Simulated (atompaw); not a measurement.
**Logarithmic derivatives: H (Z = 1), PAW (atompaw)**

atompaw 4.2.0.5 input, output lines left out:

```
H 1
GGA-PBE scalarrelativistic loggrid 1500 logderivrange -3 5 201
1 0 0 0 0 0
1 0 0.5
0 0 0
v
1
1.30 0.95 1.25 0.95
y
0.3
n
y
0.3
n
custom rrkj gramschmidtortho sinc
2 0 vpsmatchnc
1.30
1.30
1.30
```

The phase is arctan(r·u′/u) with u = r·R(r), unwrapped; energies in Ry, scanned from -3 to 5 Ry. A pole is an energy at which the radial function vanishes at the test radius. The pseudo phase is shifted by a multiple of π to meet the all-electron one at the reference energy, and phase errors are pseudo minus all-electron; the curves can meet again beyond the range given. Levels narrower than the energy grid can be missing from the lists of poles.

Problem. For each channel, where are the poles, and over which energies does the pseudopotential scatter like the atom?

Solution.

| channel | radius (bohr) | reference energy (Ry) | poles, all-electron | poles, pseudo | unbroken range about the reference energy with phases within 0.05 rad | phase error 1 Ry above the reference energy (rad) |
| --- | --- | --- | --- | --- | --- | --- |
| s | 1.30 | -0.93 | 1.78 | 1.78 | the whole range | +0.000 |
| p | 1.30 | 0.30 | none | none | the whole range | +0.002 |

Phases in the s channel:

```json
{"E (Ry)": "-3.00", "all-electron": "0.939", "pseudo": "0.939"}
{"E (Ry)": "-2.76", "all-electron": "0.886", "pseudo": "0.886"}
{"E (Ry)": "-2.52", "all-electron": "0.820", "pseudo": "0.820"}
{"E (Ry)": "-2.28", "all-electron": "0.737", "pseudo": "0.737"}
{"E (Ry)": "-2.04", "all-electron": "0.630", "pseudo": "0.630"}
{"E (Ry)": "-1.80", "all-electron": "0.490", "pseudo": "0.490"}
{"E (Ry)": "-1.56", "all-electron": "0.308", "pseudo": "0.308"}
{"E (Ry)": "-1.32", "all-electron": "0.077", "pseudo": "0.077"}
{"E (Ry)": "-1.08", "all-electron": "-0.193", "pseudo": "-0.193"}
{"E (Ry)": "-0.84", "all-electron": "-0.469", "pseudo": "-0.469"}
{"E (Ry)": "-0.60", "all-electron": "-0.716", "pseudo": "-0.716"}
{"E (Ry)": "-0.36", "all-electron": "-0.916", "pseudo": "-0.916"}
{"E (Ry)": "-0.12", "all-electron": "-1.070", "pseudo": "-1.070"}
{"E (Ry)": "0.12", "all-electron": "-1.189", "pseudo": "-1.189"}
{"E (Ry)": "0.36", "all-electron": "-1.281", "pseudo": "-1.281"}
{"E (Ry)": "0.60", "all-electron": "-1.354", "pseudo": "-1.354"}
{"E (Ry)": "0.84", "all-electron": "-1.414", "pseudo": "-1.414"}
{"E (Ry)": "1.08", "all-electron": "-1.463", "pseudo": "-1.463"}
{"E (Ry)": "1.32", "all-electron": "-1.505", "pseudo": "-1.505"}
{"E (Ry)": "1.56", "all-electron": "-1.542", "pseudo": "-1.542"}
{"E (Ry)": "1.80", "all-electron": "-1.574", "pseudo": "-1.574"}
{"E (Ry)": "2.04", "all-electron": "-1.603", "pseudo": "-1.602"}
{"E (Ry)": "2.28", "all-electron": "-1.629", "pseudo": "-1.629"}
{"E (Ry)": "2.52", "all-electron": "-1.654", "pseudo": "-1.653"}
{"E (Ry)": "2.76", "all-electron": "-1.677", "pseudo": "-1.676"}
{"E (Ry)": "3.00", "all-electron": "-1.699", "pseudo": "-1.698"}
{"E (Ry)": "3.24", "all-electron": "-1.721", "pseudo": "-1.719"}
{"E (Ry)": "3.48", "all-electron": "-1.742", "pseudo": "-1.740"}
{"E (Ry)": "3.72", "all-electron": "-1.763", "pseudo": "-1.760"}
{"E (Ry)": "3.96", "all-electron": "-1.785", "pseudo": "-1.780"}
{"E (Ry)": "4.20", "all-electron": "-1.807", "pseudo": "-1.801"}
{"E (Ry)": "4.44", "all-electron": "-1.829", "pseudo": "-1.823"}
{"E (Ry)": "4.68", "all-electron": "-1.853", "pseudo": "-1.845"}
{"E (Ry)": "4.92", "all-electron": "-1.878", "pseudo": "-1.868"}
```

Time and hardware: the atompaw run behind this took 0.36 s (wall time) on one thread (processor not recorded).
